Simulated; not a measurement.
Polarisabilities and homonuclear dispersion coefficients (atomic units). All-electron calculation, non-relativistic Kohn-Sham, LDA (Slater exchange, Perdew-Wang correlation), spin-polarised, spherical densities, point nucleus; open shells are filled with parallel spins first (spin-orbit coupling, left out, can overturn this in heavy ions). Program: a radial shooting solver on a logarithmic mesh with Libxc functionals. Response by self-consistent Sternheimer equations with the Hartree and adiabatic LDA kernel. For heavy and open-shell atoms this level of theory can miss by tens of per cent. "Uncoupled" leaves out the induced potential. Quadrupole and octupole values are given only where no p, d or f shell is open. The Sternheimer factor gamma scales a distant field gradient at the nucleus by 1 - gamma.

| species | configuration | alpha1 (bohr^3) | alpha1, uncoupled | alpha2 (bohr^5) | alpha3 (bohr^7) | C6 | C8 | Sternheimer gamma | recommended alpha1 |
|---|---|---|---|---|---|---|---|---|---|
| Si | [Ne] 3s2 3p2 | 41.85 | 62.18 | - | - | 342.7 | - | - | 37.3 +/- 0.7 |
| Ga3+ | [Ar] 3d10 | 1.444 | 1.772 | 2.992 | 8.234 | 3.226 | 27.28 | -8.77 | - |
| F+ | [He] 2s2 2p4 | 1.891 | 2.333 | - | - | 3.540 | - | - | - |
| Tc2+ | [Kr] 4d5 | 8.818 | 12.55 | - | - | 47.34 | - | - | - |
| Mo | [Kr] 4d5 5s1 | 77.23 | 130.7 | - | - | 801.3 | - | - | 87 +/- 6 |
| P | [Ne] 3s2 3p3 | 27.91 | 41.96 | - | - | 208.0 | - | - | 25 +/- 1 |
| Ru | [Kr] 4d7 5s1 | 63.45 | 105.5 | - | - | 588.8 | - | - | 72 +/- 10 |
| P3+ | [Ne] 3s2 | 6.485 | 11.00 | 13.60 | 46.07 | 16.05 | 217.6 | -0.719 | - |
| Fe | [Ar] 3d6 4s2 | 58.50 | 107.1 | - | - | 514.9 | - | - | 62 +/- 4 |
| C+ | [He] 2s2 2p1 | 6.107 | 9.982 | - | - | 14.66 | - | - | - |

Recommended values: Schwerdtfeger and Nagle, table of static dipole polarisabilities (2023 update), measured or computed.

Beside tabulated values, note that relativity, absent from the non-relativistic runs, is large for the heavy elements.

Timing: 10 timed runs behind this needed 0.58 to 2.2 s of wall time each (median 1.1 s), on one thread (processor not recorded).
